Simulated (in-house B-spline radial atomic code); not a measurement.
**The meitnerium ion Mt⁴⁺: [Xe] 4f14 5d10 5f14 6s2 (6p1/2)1 (6p3/2)4 (6d3/2)2 (6d5/2)3 7s1 (an excited or competing configuration)**

Level of theory: Dirac-Hartree-Fock, average of the jj configuration, Fermi nucleus of rms radius 6.01962 fm; calculated with an all-electron radial atomic-structure program (B-spline basis).

Effective charges: Z_r = [3n² - l(l+1)]/(2<r>) from the radius, Z_e = n√(-2ε) from the energy, and Slater's rules. Values are occupation-weighted means over j. An effective charge above Z reflects the relativistic contraction of the inner shells.

```
shell  electrons   ε (eV)  <r> (bohr)     Z_r     Z_e  Slater
   1s          2  -178860     0.01034  145.04  114.66  108.70
   2s          2   -36123     0.04244  141.38  103.05  104.85
   2p          6   -28872      0.0418  119.63   92.13  104.85
   3s          2  -9741.4       0.112  120.52   80.27   97.75
   3p          6    -7746      0.1191  104.94   71.58   97.75
   3d         10  -6000.1      0.1121   93.68   63.00   87.85
   4s          2  -2825.3      0.2407   99.72   57.64   81.25
   4p          6  -2160.1       0.264   87.12   50.40   81.25
   4d         10    -1513      0.2765   75.96   42.18   69.85
   4f         14  -967.49      0.2639   68.21   33.73   58.45
   5s          2  -767.39      0.4824   77.73   37.55   51.35
   5p          6  -543.29      0.5466   66.77   31.60   51.35
   5d         10  -312.45      0.6274   54.99   23.96   37.85
   6s          2   -177.1       1.005   53.75   21.65   19.70
   5f         14  -114.03      0.7676   41.04   14.48   26.45
   6p          5  -109.54       1.246   42.54   17.02   19.70
   6d          5  -54.735       1.658   30.75   12.03    8.60
   7s          1  -49.261       2.233   32.91   13.32    6.80
```

The least bound orbital is 7s1/2 at -49.26 eV, and it is also the most diffuse (<r> = 2.233 bohr).

For the 1s electron the small component carries 19.2 % of the norm, the zero-frequency Breit interaction raises the level by 947.2 eV, self-energy by 733.9 eV, and vacuum polarisation lowers it by 244 eV.

The run behind this took 2.9 s of wall time on one thread (processor not recorded).
